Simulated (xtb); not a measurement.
xtb input (GFN2-xTB):

```bash
xtb mol.xyz --gfn 2 --sp --chrg 0 --uhf 0
```
mol.xyz:
```
2

B     -0.00000000    -0.00000000    -0.78099334
F      0.00000000     0.00000000     0.43388519
```

End of the output:

```
         :::::::::::::::::::::::::::::::::::::::::::::::::::::
         ::                     SUMMARY                     ::
         :::::::::::::::::::::::::::::::::::::::::::::::::::::
         :: total energy              -5.896649662314 Eh    ::
         :: gradient norm              0.057076179313 Eh/a0 ::
         :: HOMO-LUMO gap              3.362540283686 eV    ::
         ::.................................................::
         :: SCC energy                -5.935283631031 Eh    ::
         :: -> isotropic ES            0.005341984769 Eh    ::
         :: -> anisotropic ES         -0.000742042838 Eh    ::
         :: -> anisotropic XC         -0.007685534558 Eh    ::
         :: -> dispersion             -0.000242993358 Eh    ::
         :: repulsion energy           0.038633968717 Eh    ::
         :: add. restraining           0.000000000000 Eh    ::
         :: total charge              -0.000000000000 e     ::
         :::::::::::::::::::::::::::::::::::::::::::::::::::::

           -------------------------------------------------
          |                Property Printout                |
           -------------------------------------------------

    * Orbital Energies and Occupations

         #    Occupation            Energy/Eh            Energy/eV
      -------------------------------------------------------------
         1        2.0000           -0.8366786             -22.7672
         2        2.0000           -0.5542896             -15.0830
         3        2.0000           -0.5460229             -14.8580
         4        2.0000           -0.5460229             -14.8580
         5        2.0000           -0.3377612              -9.1909 (HOMO)
         6                         -0.2141901              -5.8284 (LUMO)
         7                         -0.2141901              -5.8284
         8                          0.7383989              20.0929
      -------------------------------------------------------------
                  HL-Gap            0.1235711 Eh            3.3625 eV
             Fermi-level           -0.2759756 Eh           -7.5097 eV

     #   Z          covCN         q      C6AA      α(0)
     1   5 B        0.722     0.169    60.160    16.327
     2   9 F        0.722    -0.169    10.929     3.904

 Mol. C6AA /au·bohr⁶  :        115.582442
 Mol. C8AA /au·bohr⁸  :       3745.973641
 Mol. α(0) /au        :         20.230709

Wiberg/Mayer (AO) data.
largest (>0.10) Wiberg bond orders for each atom

 ---------------------------------------------------------------------------
     #   Z sym  total        # sym  WBO       # sym  WBO       # sym  WBO
 ---------------------------------------------------------------------------
     1   5 B    1.406 --     2 F    1.406
     2   9 F    1.406 --     1 B    1.406
 ---------------------------------------------------------------------------

Topologies differ in total number of bonds
Writing topology from bond orders to xtbtopo.mol
Note: The following floating-point exceptions are signalling: IEEE_DENORMAL
normal termination of xtb

molecular dipole:
                 x           y           z       tot (Debye)
 q only:        0.000       0.000      -0.388
   full:       -0.000       0.000       0.662       1.682
molecular quadrupole (traceless):
                xx          xy          yy          xz          yz          zz
 q only:       -0.127       0.000      -0.127       0.000       0.000       0.255
  q+dip:        1.466       0.000       1.466       0.000       0.000      -2.931
   full:        2.316       0.000       2.316       0.000       0.000      -4.631

           -------------------------------------------------
          | TOTAL ENERGY               -5.896649662314 Eh   |
          | GRADIENT NORM               0.057076179313 Eh/α |
          | HOMO-LUMO GAP               3.362540283686 eV   |
           -------------------------------------------------

------------------------------------------------------------------------
------------------------------------------------------------------------
 total:
 SCF:
```
